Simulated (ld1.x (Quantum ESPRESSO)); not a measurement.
# Cutoff test, At (Z = 85), PAW

```
Element                 : At (Z = 85)
Generator               : ld1.x (Quantum ESPRESSO) 7.5
Type                    : PAW
Functional              : PW91
Relativity              : scalar-relativistic
Frozen core             : [Xe] 4f14
Valence charge          : 17
Reference configuration : 5d10 6s1.5 6p5.5
Partial waves           : 6s (bound): rcut 1.25, rcutus 1.75 bohr; 6s channel at -0.6 Ry: rcut 1.25, rcutus 1.75 bohr; 6p (bound): rcut 2.00, rcutus 2.55 bohr; 6p channel at 3.2 Ry: rcut 2.00, rcutus 2.55 bohr; 5d (bound): rcut 0.90, rcutus 1.00 bohr; 5d channel at 0.2 Ry: rcut 0.90, rcutus 1.00 bohr
Local potential         : all-electron potential smoothed inside 1.65 bohr (lloc = -1)
Core correction         : Bessel-smoothed model core inside 0.90 bohr
Augmentation charge     : PSQ, inside the norm-conserving radii
```

The pseudo-atom Hamiltonian at the reference potential is diagonalised in spherical Bessel functions j_l(qr) that vanish at 20 bohr, with q² up to the cutoff. All-electron valence levels (Ry): 6s -1.4647, 6p -0.5169, 5d -2.9724.

Question: How do the lowest levels (Ry) of each channel move with the cutoff, and are there ghosts?

Answer:

```tsv
cutoff (Ry)	s #1	s #2	p #1	p #2	d #1	d #2	f #1	f #2	Σ f·Δε (mRy)
8	-1.4485	-0.0596	-0.5150	0.0272	-0.4530	0.0710	0.1184	0.2381	25231.7
21	-2.6169	-1.4633	-0.5169	0.0272	-1.9663	0.0633	0.1184	0.2379	10065.1
45	-4.4304	-1.4647	-0.5169	0.0271	-2.8386	0.0596	0.1184	0.2378	1340.0
90	-4.4699	-1.4647	-0.5170	0.0271	-2.9695	0.0590	0.1184	0.2378	31.6
160	-4.4700	-1.4647	-0.5170	0.0271	-2.9723	0.0590	0.1184	0.2378	3.5
300	-4.4700	-1.4647	-0.5170	0.0271	-2.9726	0.0590	0.1184	0.2378	0.2
400	-4.4700	-1.4647	-0.5170	0.0271	-2.9726	0.0590	0.1184	0.2378	0.0
```

Result: ghost state, extra bound levels that the all-electron valence spectrum of the same l lacks: s at -60.8 eV (a true bound ghost makes a file unfit for plane-wave use); 10 mRy is reached at 110 Ry and 1 mRy at 230 Ry.

Run time: the calculation behind this took 4.2 s of wall time on one thread (processor not recorded).
